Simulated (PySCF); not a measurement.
Compound: [W(OH)(CO)5]-, C5HO6W (charge -1 and singlet state).
Bonds: W1–O2, W1–C4, W1–C6, W1–C8, W1–C10, W1–C12, C4–O5, C6–O7, C8–O9, C10–O11, C12–O13. Hydrogens: H3 on O2.

Computed by this run: PBE0-D3(BJ)/def2-SVP geometry optimisation, gas phase, def2 core potentials past Kr (PySCF 2.14.0); density fitting, grid level 1; the optimiser is geomeTRIC in internal coordinates, started from a GFN2-xTB structure with every atom displaced at random (about 0.03 Å).

Step 4: E = -19281.3066 eV
```
atom  x, y, z in Å  |  force x, y, z in eV/Å
W1      0.0408   -0.0385    0.0599   -0.028  -0.107   0.108
O2      0.0393   -0.0939    2.2128   -0.045   0.041  -0.036
H3     -0.6618    0.4854    2.5273    0.054  -0.037  -0.027
C4      0.0900   -0.0307   -1.9360    0.027   0.100  -0.051
O5      0.1150   -0.0003   -3.1038   -0.016  -0.051   0.066
C6      2.1016   -0.0391    0.1006    0.050   0.036  -0.004
O7      3.2536   -0.0305    0.0812   -0.011  -0.020  -0.025
C8     -2.0075   -0.0606    0.0070   -0.388   0.042   0.001
O9     -3.1642   -0.0731   -0.0483    0.346  -0.017  -0.028
C10     0.0412    2.0125    0.0532   -0.009   0.330   0.031
O11     0.0461    3.1693    0.0166    0.007  -0.297  -0.043
C12     0.0621   -2.1009    0.0428    0.017   0.051   0.078
O13     0.0744   -3.2517    0.0090   -0.003  -0.072  -0.071
```

Step 5: E = -19281.3163 eV
```
atom  x, y, z in Å  |  force x, y, z in eV/Å
W1      0.0261   -0.0316    0.1050    0.009  -0.076   0.012
O2      0.0541   -0.1013    2.2492   -0.050   0.043  -0.053
H3     -0.6359    0.4797    2.5829    0.033  -0.020  -0.023
C4      0.0874   -0.0252   -1.8920    0.035   0.078   0.007
O5      0.1390   -0.0039   -3.0590   -0.043  -0.036   0.048
C6      2.0894   -0.0465    0.1013    0.049   0.041   0.012
O7      3.2400   -0.0509    0.0321   -0.052  -0.014  -0.016
C8     -2.0232   -0.0521    0.0086   -0.229  -0.024  -0.045
O9     -3.1734   -0.0801   -0.1174    0.220   0.016   0.019
C10     0.0305    2.0214    0.0512    0.022   0.249   0.030
O11     0.0439    3.1746   -0.0475   -0.008  -0.260  -0.014
C12     0.0581   -2.0945    0.0472    0.041   0.143   0.088
O13     0.0946   -3.2417   -0.0393   -0.028  -0.139  -0.065
```

Step 6: E = -19281.3200 eV
```
atom  x, y, z in Å  |  force x, y, z in eV/Å
W1      0.0217   -0.0326    0.1299    0.051  -0.042   0.033
O2      0.0553   -0.0879    2.2647   -0.037   0.004   0.005
H3     -0.6292    0.4983    2.5985    0.007  -0.003  -0.004
C4      0.0834   -0.0293   -1.8649    0.025   0.037   0.002
O5      0.1352   -0.0201   -3.0318   -0.037  -0.007  -0.003
C6      2.0848   -0.0378    0.1042    0.015  -0.025   0.004
O7      3.2333   -0.0420    0.0065   -0.024   0.008  -0.008
C8     -2.0281   -0.0598    0.0071   -0.034  -0.032  -0.037
O9     -3.1720   -0.0959   -0.1547    0.040   0.022   0.017
C10     0.0392    2.0201    0.0658   -0.026   0.094  -0.043
O11     0.0620    3.1685   -0.0633    0.004  -0.077   0.016
C12     0.0537   -2.0947    0.0436    0.042   0.126   0.056
O13     0.0913   -3.2388   -0.0834   -0.025  -0.105  -0.039
```

**Question.** Estimate the geometry and energy of step 7. (The exact step hangs on the optimiser's Hessian estimate; all steps are aligned on step 6, rigid shifts and turns removed.)

**Answer.** E = -19281.3217 eV, largest force 0.079 eV/Å
```
atom  x, y, z in Å  |  force x, y, z in eV/Å
W1      0.0267   -0.0336    0.1414    0.036   0.024   0.026
O2      0.0453   -0.0915    2.2734   -0.017   0.000   0.013
H3     -0.6396    0.4959    2.6033   -0.003   0.006   0.004
C4      0.0857   -0.0208   -1.8521    0.000  -0.040  -0.003
O5      0.1258   -0.0116   -3.0193   -0.019   0.019  -0.024
C6      2.0891   -0.0453    0.1049   -0.015   0.004   0.021
O7      3.2364   -0.0538   -0.0062    0.008   0.001  -0.010
C8     -2.0235   -0.0578    0.0094    0.044  -0.031  -0.016
O9     -3.1655   -0.0890   -0.1612   -0.032   0.014   0.002
C10     0.0350    2.0211    0.0598    0.002  -0.079   0.004
O11     0.0546    3.1662   -0.0861   -0.001   0.065  -0.004
C12     0.0636   -2.0944    0.0498    0.009   0.027  -0.009
O13     0.0969   -3.2376   -0.0951   -0.012  -0.010  -0.003
```

The energy changes by -0.0018 eV. The first-order estimate −F·Δx gives -0.0031 eV and the mean of the old and new forces, exact on a quadratic surface, -0.0017 eV. The step makes an angle of 77° with the force vector and moves no atom by more than 0.024 Å.

The cost below is that of the whole optimisation. On an Intel Xeon 6975P-C with one thread, shared host, this took 3.3 min wall and 0.87 GiB of memory at its peak.
